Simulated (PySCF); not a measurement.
# How the electrostatic solvation energy scales with the dielectric constant

System: C$_{3}$H$_{7}$BN$_{2}$O (SMILES CN(C)BN=C=O), singlet, at a GFN2-xTB geometry. Level: PySCF with M062X/6-31G. Sums are taken with unrounded values, so a last digit can differ.

IEF-PCM at a fixed geometry gives E(solvent) - E(gas) = -3.67 kcal/mol in acetonitrile (ε = 35.688). Other solvents: toluene (ε = 2.3741), n-hexane (ε = 1.8819).

Problem. Estimate the other solvents by scaling with f(ε) = (ε - 1)/(2ε + 1) (Onsager, for a dipole).

Solution. f = 0.4793 for acetonitrile; each estimate is -3.67 × f(ε)/0.4793.
| solvent | f(ε) | estimate (kcal/mol) | IEF-PCM run (kcal/mol) |
|---|---|---|---|
| toluene | 0.2390 | -1.83 | -1.81 |
| n-hexane | 0.1851 | -1.42 | -1.40 |
The scaling leaves out higher multipoles, the cavity's shape and the solute's polarisation. Cavity and dispersion terms are in neither column.
